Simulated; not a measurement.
All-electron atom: Bk65+ in [Ar] 3d10 4s2 4p2. Method: Dirac Kohn-Sham, PBE, spin-unpolarised, spherical densities, finite nucleus; open shells fill j = l - 1/2 first; Fermi nuclear charge, rms radius 5.82 fm (estimated from 0.836 A^(1/3) + 0.57 fm); computed with a radial shooting solver on a logarithmic mesh with Libxc functionals.

Spin-orbit splittings of the eigenvalues, e(l+1/2) - e(l-1/2), with zeta = 2 splitting/(2l+1) and mean radii in bohr:

| shell | occ. | splitting (eV) | zeta (eV) | <r> j=l-1/2 | <r> j=l+1/2 |
|---|---|---|---|---|---|
| 2p | 6 | 5016 | 3344 | 0.04168 | 0.05256 |
| 3p | 6 | 1220 | 813.6 | 0.1248 | 0.1430 |
| 3d | 10 | 244.3 | 97.70 | 0.1225 | 0.1278 |
| 4p | 2 | 428.0 | 285.3 | 0.2589 | 0.2846 |
| 4d | 0 | 87.42 | 34.97 | 0.2699 | 0.2767 |

The run behind this took 0.1 s (wall time) on one thread (processor not recorded).
